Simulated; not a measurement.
Input (PBE0/def2-TZVPD):

Input:
```yaml
crystal:
  periodic: [false, false, false]
  atoms:
    - {symbol: Ti, position_ang: [-0.00000000, -0.00000000, -0.37574729]}
    - {symbol: N, position_ang: [0.00000000, 0.00000000, 1.18092005]}
basis:
  gaussian:
    orbitals: def2-TZVPD
hamiltonian:
  xc: {name: PBE0}
total_charge: 1
magnetization: {spin_polarized: true, initial_magnetization: 2}
```

Output:

```
WARN dft: RAYON_NUM_THREADS=1 ignored (pool sized by the plan → 1); use --threads N
Functional definition: PBE0
integrals: 0.02 GiB planned
669 factors; their error is unknown
mean field: 0.27 GiB planned
mean field evaluation 1: about -24568.9215 eV, gradient 6.8e1 eV
mean field evaluation 2: about -24428.5703 eV, gradient 1.7e2 eV
mean field evaluation 4: about -24586.5827 eV, gradient 1.4e1 eV
mean field evaluation 8: about -24587.2076 eV, gradient 1.1e-1 eV
mean field evaluation 16: about -24587.3381 eV, gradient 7.4e-4 eV
mean field -24587.33812591 eV, -903.5680102309 hartree, gradient 1.6e-5 eV, S^2 2.006057; 2 other end points of the search recorded, 0 dependent functions left out
reference -24587.33815734 eV, -903.5680113858 hartree; 15, 13 occupied and 70, 72 virtual orbitals, 669 factors
Total energy: -24587.33815734 eV, -903.5680113858 hartree
```
